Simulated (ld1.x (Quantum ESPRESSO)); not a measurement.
How hard is this Po (Z = 84) TM potential?

```
Element                 : Po
Generator               : ld1.x (Quantum ESPRESSO) 7.5
Type                    : norm-conserving Troullier–Martins (Kleinman–Bylander form)
Functional              : LDA (PZ)
Relativity              : scalar-relativistic
Frozen core             : [Kr] 4d10 4f14 5s2
Valence charge          : 22
Reference configuration : 5p6 5d10 6s2 6p4
Partial waves           : 6s (bound): rc 1.60 bohr; 5p (bound): rc 1.45 bohr; 5d (bound): rc 1.25 bohr
Local potential         : the d channel
Core correction         : Bessel-smoothed model core inside 0.75 bohr
```

Occupied shells without a wave of their own: 6p. They enter only through the test configuration that unscreens the potential, and ld1.x also counts them in the model core charge.

The pseudo-atom Hamiltonian at the reference potential is diagonalised in spherical Bessel functions j_l(qr) that vanish at 20 bohr, with q² up to the cutoff. All-electron valence levels (Ry): 6s -1.2640, 5p -7.8107, 6p -0.4275, 5d -2.4497.

Question: How do the lowest levels (Ry) of each channel move with the cutoff, and are there ghosts?

Answer:

| cutoff (Ry) | s #1 | s #2 | p #1 | p #2 | d #1 | f #1 | Σ f·Δε (mRy) |
| --- | --- | --- | --- | --- | --- | --- | --- |
| 8 | -1.2066 | -0.0757 | -4.3566 | -0.1216 | -0.3887 | 0.1125 | 42645.0 |
| 18 | -4.7997 | -1.2246 | -7.2256 | -0.3374 | -1.5798 | 0.1124 | 12620.7 |
| 40 | -6.6584 | -1.2600 | -7.7993 | -0.4198 | -2.4139 | 0.1124 | 437.3 |
| 60 | -6.6709 | -1.2631 | -7.8067 | -0.4200 | -2.4474 | 0.1124 | 49.9 |
| 110 | -6.6797 | -1.2639 | -7.8106 | -0.4202 | -2.4497 | 0.1124 | 2.0 |
| 180 | -6.6797 | -1.2640 | -7.8107 | -0.4202 | -2.4498 | 0.1124 | 0.2 |
| 400 | -6.6798 | -1.2640 | -7.8107 | -0.4202 | -2.4498 | 0.1124 | 0.0 |

Result: ghost state, extra bound levels that the all-electron valence spectrum of the same l lacks: s at -90.9 eV (a true bound ghost makes a file unfit for plane-wave use); 10 mRy is reached at 90 Ry and 1 mRy at 140 Ry.

Note: ghost state, extra bound levels that the all-electron valence spectrum of the same l lacks: s at -90.9 eV. A true bound ghost makes a file unfit for plane-wave use. ld1.x takes every shell without a wave as core, so the model core holds the 6p electrons as well and exchange and correlation see them twice. This cancels in the reference configuration, but the file is broken for other ones, and its errors say nothing about a proper core correction. Its largest configuration-test error is -357 meV.

The run behind this took 2.7 s of wall time on one thread (processor not recorded).
